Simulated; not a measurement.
Isolated molecules relaxed with PBE0-D4/def2-TZVP; ΔE leaves out vibrations. CCSD(T)/CBS adds triple-zeta CCSD(T) − MP2 to the extrapolated MP2 energy (def2 sets, frozen cores). For Ge outer-core shells are correlated without core-valence functions, which leaves a few kJ/mol of doubt a bond. Scalar relativity is left out up to krypton. One conformer a species, not always the lowest.

Reaction (substitution at a C–C bond): `CC(C)C(C)(C)O` + `[OH][GeH2][SH]` → `C[S][GeH2][OH]` + `CCC(C)(C)O`

```
         species  CCSD(T)/CBS(def2) energy (Eh)
 `CC(C)C(C)(C)O`                     -311.93811
`[OH][GeH2][SH]`                    -2551.50958
`C[S][GeH2][OH]`                    -2590.76399
    `CCC(C)(C)O`                     -272.67643
```

(1) Work out ΔE.

Largest T1 diagnostic among the species: 0.012.

Results:

(1) ΔE = (-2590.76399) + (-272.67643) − (-311.93811) − (-2551.50958) = 0.00727 Eh = +19.1 kJ/mol.

In def2-TZVPP, CCSD(T) changes the Hartree–Fock value by +10.8 kJ/mol (the triples alone add +0.6 kJ/mol) and MP2 changes it by +10.7 kJ/mol. The D4 term adds +4.8 kJ/mol with B3LYP and +2.9 kJ/mol with PBE0; it sums over pairs of atoms, weighted by their polarisabilities, and B3LYP, whose exchange is more repulsive, gets the larger term.

B3LYP here is the variant with VWN-RPA as its local correlation; programs differ in this.

Wall times of runs on species here (7 to 21 atoms): PBE0-D4/def2-TZVPP single point (4 runs), 1.9 to 5.5 s each on 2 to 4 threads, plus one NVIDIA H100 GPU for 2 of the runs; PBE0-D4/def2-TZVP vibrational analysis, 89 s on 2 threads. They ran on various AMD EPYC and Arm Neoverse processors. The hosts and some GPUs were shared, and the program was a development build.
